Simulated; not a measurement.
H2BS, SMILES `B[S+]` (charge 1, multiplicity 3).

Z-matrix (Å, degrees):
```
B
H 1 1.1881
H 1 1.1881 2 127.97
S 1 1.8776 2 116.02 3 -180.00
```
Charge +1, spin multiplicity 3.

Frozen-core energies in cc-pVDZ from the program at a geometry from B3LYP-D3(BJ)/def2-TZVP; the HF reference has <S^2> = 2.01 and the T1 diagnostic is 0.018.

| level | energy (Ha) |
|---|---|
| HF | -423.03466 |
| MP2 | -423.19275 |
| CCSD | -423.22981 |

### Question
Estimate the energies of CCSD(T), CCSDT and CCSDT(Q), and give each level's difference from CCSDT(Q).

### Answer

```csv
level,energy (Ha),difference from CCSDT(Q) (mHa)
MP2,-423.19275,42.47
CCSD,-423.22981,5.42
CCSD(T),-423.23408,1.15
CCSDT,-423.23501,0.22
CCSDT(Q),-423.23523,0.00
```
